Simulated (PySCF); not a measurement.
C₄H₆BrF, SMILES F/C=C/CCBr. Atoms are numbered in the order given.

```xyz
12

F      0.4226     4.0703     0.0000
C      0.3815     2.7399     0.0000
C     -0.7681     2.0721     0.0000
C     -0.9196     0.5822     0.0000
C      0.3867    -0.1818     0.0000
Br     0.0879    -2.0997     0.0000
H      1.3817     2.2963     0.0000
H     -1.6884     2.6658     0.0000
H     -1.5165     0.2780     0.8772
H     -1.5165     0.2780    -0.8772
H      0.9887     0.0319     0.8932
H      0.9887     0.0319    -0.8932
```

Geometry: PBE0-D3(BJ)/def2-SVP. The structure was generated by enumeration; whether it is a known compound was not checked. Other conformers were not sampled.

Computed with r2SCAN/def2-TZVP (PySCF).

ESP charges are fitted to the potential on shells at 1.4 to 2.0 van der Waals radii. Atomic charges (e):

| atom | IAO | ESP fit | Löwdin | Mulliken | meta-Löwdin |
|---|---|---|---|---|---|
| F1 | (withheld) | -0.14 | 0.18 | -0.19 | -0.25 |
| C2 | (withheld) | 0.02 | -0.30 | 0.08 | 0.15 |
| C3 | (withheld) | -0.23 | -0.19 | -0.20 | -0.18 |
| C4 | (withheld) | -0.02 | -0.29 | -0.08 | -0.19 |
| C5 | -0.28 | -0.35 | -0.46 | -0.17 | -0.19 |
| Br6 | -0.07 | -0.14 | 0.22 | -0.14 | -0.11 |
| H7 | 0.14 | 0.13 | 0.12 | 0.10 | 0.12 |
| H8 | 0.16 | 0.16 | 0.15 | 0.12 | 0.13 |
| H9 | 0.16 | 0.10 | 0.15 | 0.11 | 0.13 |
| H10 | 0.16 | 0.10 | 0.15 | 0.11 | 0.13 |
| H11 | (withheld) | 0.19 | 0.13 | 0.13 | 0.13 |
| H12 | (withheld) | 0.19 | 0.13 | 0.13 | 0.13 |

**Question.** Complete the blanks. (Estimate from the structure and the level; the computed values follow.)

**Answer.** 
- F1, IAO: -0.26
- C2, IAO: 0.13
- C3, IAO: -0.21
- C4, IAO: -0.26
- H11, IAO: 0.16
- H12, IAO: 0.16

Computed Mayer and Wiberg (Löwdin basis) orders of the bonds:
```json
[
 {"bond": "F1–C2", "Mayer": "1.02", "Wiberg": "1.78"},
 {"bond": "C2–C3", "Mayer": "1.85", "Wiberg": "2.07"},
 {"bond": "C3–C4", "Mayer": "0.97", "Wiberg": "1.24"},
 {"bond": "C4–C5", "Mayer": "1.01", "Wiberg": "1.28"},
 {"bond": "C5–Br6", "Mayer": "1.03", "Wiberg": "1.55"},
 {"bond": "C2–H7", "Mayer": "0.99", "Wiberg": "0.86"},
 {"bond": "C3–H8", "Mayer": "0.95", "Wiberg": "0.81"},
 {"bond": "C4–H9", "Mayer": "0.93", "Wiberg": "0.82"},
 {"bond": "C4–H10", "Mayer": "0.93", "Wiberg": "0.82"},
 {"bond": "C5–H11", "Mayer": "0.96", "Wiberg": "0.88"},
 {"bond": "C5–H12", "Mayer": "0.96", "Wiberg": "0.88"}
]
```
